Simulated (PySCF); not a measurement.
# At⁺: ionisation energy

At⁺ [Xe] 4f14 5d10 6s2 6p4 (3P) → At²⁺ [Xe] 4f14 5d10 6s2 6p3 (4S), as a difference of total energies. All numbers are calculated (PySCF 2.14, scalar relativity through the core potential, in aug-cc-pVQZ-PP with one added diffuse shell each of s, p, d, f, g type with ECP60MDF (8s8p6d4f3g, 117 functions)). Correlated levels: valence: 5s2 5p6 5d10 frozen. The calculations carry no spin-orbit coupling.

```
           method  ionisation energy (eV)
              UHF                  16.641
              LDA                  18.063
              PBE                  17.720
             PBE0                  17.721
           r2SCAN                  17.673
          r2SCANh                  17.686
            TPSSh                  17.698
           M06-2X                  17.522
    MP2 (valence)                  17.375
SCS-MP2 (valence)                  17.458
```

Q: How much does correlation contribute at MP2 (valence)?

A: 17.375 − (16.641) = 0.734 eV, measured against UHF.

Spin-orbit coupling is strong in these open shells (close to jj coupling). The scalar numbers leave it out and a first-order estimate fails, so it can dominate the gap to the real levels.

Errors of the correlated levels include the incompleteness of this basis and the frozen core.

For comparison: 17.88 ± 0.02 eV (semi-empirical (NIST evaluation); NIST Atomic Spectra Database, ionization energies).
